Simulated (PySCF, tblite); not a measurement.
Isomers of C7H15OP. Computed with GFN2-xTB (tblite): harmonic, unscaled wavenumbers at the GFN2-xTB geometry, gas phase. This tight-binding method is rough: wavenumbers can miss measured ones by several per cent, in bad cases by 10 to 20. Modes of hydrogen on phosphorus can be 10 to 20 % off. One conformer each.

Electronic energies: PBE0/pcSseg-1 single points on the GFN2-xTB geometries (PySCF, gas phase).

| SMILES | electronic energy, lowest = 0 (kJ/mol) |
| --- | --- |
| CCCCP1(=O)CCC1 | 50.5 |
| C[C@@H]1CCC[P@@H](=O)[C@@H]1C | 0.0 |
| C/C=C\[P@](C)(=O)CCC | 47.0 |
| CCC[P@@]1(=O)C[C@@H]1CC | 111.7 |

Problem. How do GFN2-xTB zero-point energies change the relative energies?

Solution. 
```
                       SMILES  ZPE (kJ/mol)  of it from modes above 1550 cm⁻¹  electronic (kJ/mol)  with ZPE, lowest = 0 (kJ/mol)  lowest mode (cm⁻¹)  rings
C[C@@H]1CCC[P@@H](=O)[C@@H]1C         547.1                             263.0                  0.0                            0.0                  92      1
         C/C=C\[P@](C)(=O)CCC         535.0                             280.2                 47.0                           34.9                  27      0
               CCCCP1(=O)CCC1         545.1                             268.4                 50.5                           48.4                  26      1
      CCC[P@@]1(=O)C[C@@H]1CC         542.1                             269.7                111.7                          106.7                  40      1
```

The zero-point energies span 12.1 kJ/mol, from `C/C=C\[P@](C)(=O)CCC` to `C[C@@H]1CCC[P@@H](=O)[C@@H]1C`. The order is unchanged.

Problem. And how do the electronic energies of GFN2-xTB itself compare?

Solution. `C[C@@H]1CCC[P@@H](=O)[C@@H]1C` 0.0; `C/C=C\[P@](C)(=O)CCC` 124.0; `CCCCP1(=O)CCC1` 82.7; `CCC[P@@]1(=O)C[C@@H]1CC` 170.1 kJ/mol, lowest = 0. Against the energies above, taken from the same isomer `C[C@@H]1CCC[P@@H](=O)[C@@H]1C`, the largest difference is 77.0 kJ/mol.

Problem. What do entropy and thermal enthalpy add at 298.15 K and 1 bar (rigid rotor, harmonic oscillator, one conformer each)?

Solution. 
| SMILES | point group | symmetry number | S (J/(mol K)) | H − H(0) (kJ/mol) | ZPE + H − H(0) − TS (kJ/mol) |
| --- | --- | --- | --- | --- | --- |
| C[C@@H]1CCC[P@@H](=O)[C@@H]1C | C1 | 1 | 403.8 | 29.22 | 455.9 |
| C/C=C\[P@](C)(=O)CCC | C1 | 1 | 471.8 | 36.16 | 430.5 |
| CCCCP1(=O)CCC1 | C1 | 1 | 443.0 | 32.02 | 445.0 |
| CCC[P@@]1(=O)C[C@@H]1CC | C1 | 1 | 448.9 | 33.43 | 441.7 |

Wall-clock times with 24 atoms in the input, where recorded: PBE0/pcSseg-1 NMR shielding in PySCF (4 runs), 49 s to 2.9 min each. They ran on one thread of Arm Neoverse V2 (where recorded). Some hosts were shared, so the times are rough.
